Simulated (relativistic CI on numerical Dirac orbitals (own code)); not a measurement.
## U LXXII: q coefficients

Method of calculation: Dirac-Coulomb-Breit CI, orbitals from a KLI potential per configuration, derivatives by finite differences, unscaled Slater integrals, QED left out (own radial code, finite nucleus).

Configuration list (outside the closed core [Ne]): 3s²3p⁶3d³, 3s²3p⁵3d⁴, 3s3p⁶3d⁴, 3p⁶3d⁵, 3s²3p⁶3d²4s, 3s²3p⁶3d²4p, 3s²3p⁶3d²4d, 3s²3p⁵3d³4s. Levels of other configurations are missing.

With x = (α/α₀)² − 1 an excitation energy changes as ω = ω₀ + qx; K = 2q/ω₀ is the relative enhancement. Terms are leading LS components, so labels can repeat.

Lowest level 3s²3p⁶3d³ ²D3/2.

| Level | ω₀ (cm⁻¹) | q (cm⁻¹) | K |
| --- | --- | --- | --- |
| 3s²3p⁶3d³ ⁴F5/2 | 1558612 | 1.709e+06 | 2.19 |
| 3s²3p⁶3d³ ⁴P3/2 | 1624135 | 1.708e+06 | 2.1 |
| 3s²3p⁶3d³ ²H9/2 | 1651556 | 1.678e+06 | 2.03 |
| 3s²3p⁶3d³ ²G7/2 | 1665767 | 1.696e+06 | 2.04 |
| 3s²3p⁶3d³ ⁴P1/2 | 1683564 | 1.706e+06 | 2.03 |
| 3s²3p⁶3d³ ²D5/2 | 1957364 | 1.732e+06 | 1.77 |
| 3s²3p⁵3d⁴ ²P°3/2 | 3127812 | 307600 | 0.197 |
| 3s²3p⁶3d³ ⁴F7/2 | 3206336 | 3.411e+06 | 2.13 |
| 3s²3p⁶3d³ ⁴F9/2 | 3255700 | 3.402e+06 | 2.09 |
| 3s²3p⁶3d³ ⁴P3/2 | 3323843 | 3.428e+06 | 2.06 |
| 3s²3p⁶3d³ ²H11/2 | 3349159 | 3.386e+06 | 2.02 |
| 3s²3p⁶3d³ ²P1/2 | 3355733 | 3.424e+06 | 2.04 |
| 3s²3p⁶3d³ ⁴P5/2 | 3359967 | 3.415e+06 | 2.03 |
| 3s²3p⁶3d³ ²F7/2 | 3459536 | 3.404e+06 | 1.97 |
| 3s²3p⁶3d³ ²F5/2 | 3473514 | 3.43e+06 | 1.97 |
| 3s²3p⁶3d³ ²D3/2 | 3708511 | 3.443e+06 | 1.86 |
| 3s²3p⁵3d⁴ ⁴D°5/2 | 4616577 | 2.009e+06 | 0.87 |
| 3s²3p⁵3d⁴ ⁴P°1/2 | 4700643 | 2.008e+06 | 0.855 |
| 3s²3p⁵3d⁴ ²D°3/2 | 4709555 | 2.002e+06 | 0.85 |
| 3s²3p⁵3d⁴ ⁴F°9/2 | 4722530 | 1.982e+06 | 0.839 |
| 3s²3p⁵3d⁴ ²F°7/2 | 4729953 | 1.993e+06 | 0.843 |
| 3s²3p⁵3d⁴ ²H°11/2 | 4754334 | 1.955e+06 | 0.823 |
| 3s²3p⁵3d⁴ ²F°7/2 | 4797456 | 1.996e+06 | 0.832 |

At this charge energies of transitions that change n are usually good to better than 1 %, and those within a shell (Δn = 0) to a few per cent.
